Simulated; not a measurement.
Consider the redistribution: `[CH3][SnH2][SiH3]` + `CS[SiH2]O` → `[CH3][SnH2][SiH2]O` + `CS[SiH3]`.

Gas-phase electronic energies from the program, PBE0-D4/def2-TZVP geometries. CBS: MP2 limit from def2 TZ/QZ plus the TZ coupled-cluster correction, frozen cores. Functionals use def2-TZVPP. B3LYP here is the variant with VWN-RPA as its local correlation; programs differ in this. def2 core potentials past Kr. For Sn outer-core shells are correlated without core-valence functions, which leaves a few kJ/mol of doubt a bond. Each species was taken in one conformer, which may not be the lowest.

```json
{"level": "PBE-D4", "ΔE (kcal/mol)": "6.5"}
{"level": "B2PLYP", "ΔE (kcal/mol)": "6.4"}
{"level": "r2SCAN", "ΔE (kcal/mol)": "6.7"}
{"level": "B3LYP", "ΔE (kcal/mol)": "6.1"}
{"level": "HF/def2-TZVPP", "ΔE (kcal/mol)": "6.1"}
{"level": "MP2/def2-TZVPP", "ΔE (kcal/mol)": "6.8"}
{"level": "CCSD(T)/def2-TZVPP", "ΔE (kcal/mol)": "6.7"}
{"level": "MP2/def2-QZVPP", "ΔE (kcal/mol)": "6.6"}
```

(1) What does CCSD(T)/CBS give? (Best estimate.)

Largest T1 diagnostic among the species: 0.012.

Results:

(1) Computed: +6.5 kcal/mol. The listed levels differ from it by 0.0, -0.1, 0.2, -0.4, -0.4, 0.3, 0.2, 0.1 kcal/mol.

CCSD(T)/CBS has its own doubt, a few kJ/mol and more with outer-core shells, so smaller differences from it don't rank the levels.

Wall-clock times of runs on species here (9 to 12 atoms): PBE-D4/def2-TZVPP single point (4 runs), 1.1 to 3.8 s each; MP2/def2-QZVPP single point (4 runs), 6.5 to 29 s each; PBE0-D4/def2-TZVP relaxation (4 runs), 6.5 to 52 s each; CCSD(T)/def2-TZVPP single point (4 runs), 16 s to 4.3 min each. They ran on 2 to 4 threads of Arm Neoverse V1 or Arm Neoverse V2 (where recorded). Some hosts were shared, and the program was a development build.
